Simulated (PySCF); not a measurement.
Be(Et)(OH) (C2H6BeO), SMILES [Be]([CH2]C)[OH]. Atoms are numbered in the order given.

```xyz
10

Be     0.2059    -0.8305     0.0000
C      0.6586     0.7953     0.0000
C     -0.5040     1.8053     0.0000
H      1.3087     0.9842     0.8763
H      1.3087     0.9842    -0.8763
H     -1.1506     1.6830    -0.8856
H     -1.1506     1.6830     0.8856
H     -0.1525     2.8516     0.0000
O     -0.1515    -2.1881     0.0000
H     -0.7025    -2.9626     0.0000
```
Charge 0, spin multiplicity 1.

Geometry: ωB97X-D3(BJ)/def2-SVP. A frequency run showed that this geometry is not a minimum. Other conformers were not sampled.

Calculation: PBE0/def2-TZVPD (PySCF).

Mulliken values depend strongly on the basis, most of all with diffuse functions as here. ESP charges are fitted to the potential on shells at 1.4 to 2.0 van der Waals radii. Atomic charges (e):

| atom | ESP fit | Mulliken | meta-Löwdin | IAO |
|---|---|---|---|---|
| Be1 | 0.62 | 0.08 | 1.35 | ? |
| C2 | -0.16 | -0.06 | -0.78 | -0.90 |
| C3 | -0.26 | -0.85 | -0.33 | -0.41 |
| H4 | 0.01 | 0.11 | 0.11 | 0.13 |
| H5 | 0.01 | 0.11 | 0.11 | 0.13 |
| H6 | 0.06 | 0.21 | 0.10 | ? |
| H7 | 0.06 | 0.21 | 0.10 | ? |
| H8 | 0.07 | 0.19 | 0.10 | ? |
| O9 | -0.87 | -0.39 | -1.14 | ? |
| H10 | 0.46 | 0.38 | 0.37 | 0.40 |

**Question.** Complete the blanks. (An estimate is asked for; the answer gives what the named calculation found.)

**Answer.** 
- Be1, IAO: 1.50
- H6, IAO: 0.13
- H7, IAO: 0.13
- H8, IAO: 0.13
- O9, IAO: -1.24
